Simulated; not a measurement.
Results of a calculation; reference values are marked as such.
Ra46+, configuration [Kr] 4d6 (the NIST ground configuration). Level of theory: Dirac Kohn-Sham, exchange-only PBE, spin-unpolarised, spherical densities, finite nucleus; open shells fill j = l - 1/2 first; Fermi nuclear charge, rms radius 5.7211 fm (a radial shooting solver on a logarithmic mesh with Libxc functionals).

Unscreened Slater integrals over Kohn-Sham orbitals (cm^-1). Large and small components are both included.

integral,value
"F0(4d5/2,4d5/2)",587460
"F2(4d5/2,4d5/2)",298410
"F4(4d5/2,4d5/2)",203360
"F0(4d5/2,4d3/2)",593760
"F2(4d5/2,4d3/2)",300850
"G2(4d5/2,4d3/2)",298540
"G4(4d5/2,4d3/2)",203540
"F0(4d5/2,4p3/2)",581890
"F2(4d5/2,4p3/2)",296270
"G1(4d5/2,4p3/2)",363640
"G3(4d5/2,4p3/2)",234210
"F0(4d5/2,4p1/2)",604930
"G3(4d5/2,4p1/2)",244880
"F0(4d3/2,4d3/2)",600380
"F2(4d3/2,4d3/2)",303850
"F0(4d3/2,4p3/2)",587880
"F2(4d3/2,4p3/2)",297930
"G1(4d3/2,4p3/2)",359980
"G3(4d3/2,4p3/2)",232700
"F0(4d3/2,4p1/2)",612000
"G1(4d3/2,4p1/2)",392380
"F0(4p3/2,4p3/2)",578380
"F2(4p3/2,4p3/2)",299380
"F0(4p3/2,4p1/2)",600240
"G2(4p3/2,4p1/2)",296910
"F0(4p1/2,4p1/2)",626350

Timing: the calculation behind this needed 0.09 s of wall time on one thread (processor not recorded).
